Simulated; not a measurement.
Isolated molecules relaxed with PBE0-D4/def2-TZVP; ΔE leaves out vibrations. CBS: MP2 limit from def2 TZ/QZ plus the TZ coupled-cluster correction, frozen cores. This one scheme is used for every species. DFT in def2-TZVPP. Triplets are unrestricted, without spin–orbit coupling. One conformer a species, not always the lowest.

Consider the formal loss of a carbene: `C=C[CH2][Al]([F])[F]` → `C=[CH][Al]([F])[F]` + `[CH2]` (triplet).

| level | ΔE (eV) |
| --- | --- |
| B2PLYP | 4.37 |
| PBE | 4.58 |
| HF/def2-SVP | 2.90 |
| MP2/def2-SVP | 4.44 |
| CCSD/def2-SVP | 4.19 |
| HF/def2-TZVPP | 2.82 |
| SCS-MP2/def2-TZVPP | 4.49 |
| CCSD(T)/def2-TZVPP | 4.37 |

(1) What does CCSD(T)/CBS give? (Estimate.)

Largest T1 diagnostic among the species: 0.013.

## Answers

(1) The calculation gave: +4.50 eV. The listed levels differ from it by -0.13, 0.08, -1.60, -0.06, -0.31, -1.68, -0.01, -0.13 eV.

Leaving LDA and LC-ωPBE aside and taking each functional with its dispersion term where it has one, the values, not all of them listed here, spread over 0.38 eV, from BHLYP-D4 to PBE-D4. LDA lies +0.89 eV from PBE without D4. At CCSD(T), def2-SVP lies −0.20 eV from the extrapolated value and def2-TZVPP −0.13 eV. The D4 term adds +0.12 eV with B3LYP and +0.06 eV with PBE0; it sums over pairs of atoms, weighted by their polarisabilities, and B3LYP, whose exchange is more repulsive, gets the larger term.

B3LYP here is the variant with VWN-RPA as its local correlation; programs differ in this.

CCSD(T)/CBS has its own doubt, a few kJ/mol and more with outer-core shells, so smaller differences from it don't rank the levels.

Wall times of runs on species here (3 to 11 atoms): LC-wPBE/def2-TZVPP single point, 0.55 s on 2 threads; PBE0-D4/def2-TZVPP single point (3 runs), 0.5 to 3 s each on 2 to 4 threads; PBE0-D4/def2-TZVP relaxation (3 runs), 2.4 to 45 s each on 2 to 4 threads; PBE0-D4/def2-TZVP vibrational analysis (3 runs), 1.9 s to 2.7 min each on 2 to 4 threads. They ran on AMD EPYC 7R13 or Arm Neoverse V2 (where recorded). Some hosts were shared, and the program was a development build.
